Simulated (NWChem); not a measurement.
```tsv
	SMILES	formula	geometry optimised at
A	[Cl][Ga]([F])[Cl]	GaCl2F	PBE0/def2-SVP
B	C1(=O)O[SiH2]O1	CH2O3Si	PBE-D3(BJ)/def2-SVP
C	C=C[Si@@H](C)F	C3H7FSi	PBE0/def2-SVP
D	F[SiH]1OC(O1)=O	CHFO3Si	PBE-D3(BJ)/def2-SVP
```

Problem. Rank by dipole moment, lowest first, as NWChem gives it at PBE/6-31G*. Flexible species stand in one conformer each, which need not be the lowest.

Solution. A (0.51 D), C (1.69 D), D (3.58 D), B (4.37 D)
